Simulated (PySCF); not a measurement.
Someone meant to run PySCF with CASSCF(6,4)/cc-pVDZ on HFGeO (SMILES [OH][Ge][F]), singlet, geometry from GFN2-xTB.

Here is a job for PySCF.
```python
from pyscf import gto, scf, mcscf
import numpy

mol = gto.Mole()
mol.atom = '''
    Ge    0.132529   -0.044643    0.415324
    F     0.179697    1.368680   -0.722283
    O    -0.621268   -1.108615   -0.761645
    H    -0.888072   -2.020633   -0.696667
'''
mol.basis = 'cc-pvdz'
mol.charge = 0
mol.spin = 0
mol.verbose = 4
mol.build()

mf = scf.RHF(mol)
mf.kernel()
mc = mcscf.CASSCF(mf, 4, 6)
mc.fix_spin_(ss=0.0)
mc.max_cycle_macro = 1
mc.kernel()
occ = numpy.linalg.eigvalsh(mc.fcisolver.make_rdm1(mc.ci, mc.ncas, mc.nelecas))[::-1]
ss = mc.fcisolver.spin_square(mc.ci, mc.ncas, mc.nelecas)[0]
print('natural occupations', occ.round(4), ' <S^2>', round(ss, 4))
```

It wrote (shortened):

```
******** <class 'pyscf.mcscf.mc1step.CASSCF'> ********
CAS (3e+3e, 4o), ncore = 22, nvir = 34
max_cycle_macro = 1
max_cycle_micro = 4
conv_tol = 1e-07
conv_tol_grad = None
orbital rotation max_stepsize = 0.02
orbital rotation threshold for CI restart = 0.01
augmented hessian ah_max_cycle = 30
augmented hessian ah_conv_tol = 1e-12
augmented hessian ah_linear dependence = 1e-14
augmented hessian ah_level shift = 1e-08
augmented hessian ah_start_tol = 2.5
augmented hessian ah_start_cycle = 3
augmented hessian ah_grad_trust_region = 3
kf_trust_region = 3
kf_interval = 4
ci_response_space = 4
ci_grad_trust_region = 3
with_dep4 0
natorb = False
canonicalization = True
sorting_mo_energy = False
ao2mo_level = 2
internal_rotation = False
******** <class 'pyscf.fci.addons.SpinPenaltyFCISolver'> ********
max. cycles = 50
conv_tol = 1e-08
davidson only = True
linear dependence = 1e-12
level shift = 0.001
max iter space = 12
nroots = 1
pspace_size = 400
spin = None
CASCI E = -2250.28339256851  S^2 = 0.0000000
Set conv_tol_grad to 0.000316228
macro iter   1 ( 21 JK    4 micro), CASSCF E = -2250.29169440297  dE = -8.30183446e-03  S^2 = 0.0000000
               |grad[o]|=0.0166  |grad[c]|=0.0238  |ddm|=0.0299  |maxRot[o]|=0.229
1-step CASSCF not converged,   1 macro ( 21 JK   4 micro) steps
CASSCF canonicalization
Density matrix diagonal elements [1.99797313 1.99911015 1.94706724 0.05584947]
CASSCF energy = -2250.29169440297
CASCI E = -2250.29169440297  E(CI) = -8.36544428279058  S^2 = 0.0000000
natural occupations [2.     1.9991 1.945  0.0558]  <S^2> 0.0
```

Question: What went wrong, and how is it mended?

Answer: max_cycle_macro is too small. The run doesn't converge: `1-step CASSCF not converged,   1 macro ( 21 JK   4 micro) steps`. Mend: leave the default.
```diff
 mc.fix_spin_(ss=0.0)
-mc.max_cycle_macro = 1
 mc.kernel()
```
The mended run converges to -2250.29429 Eh.
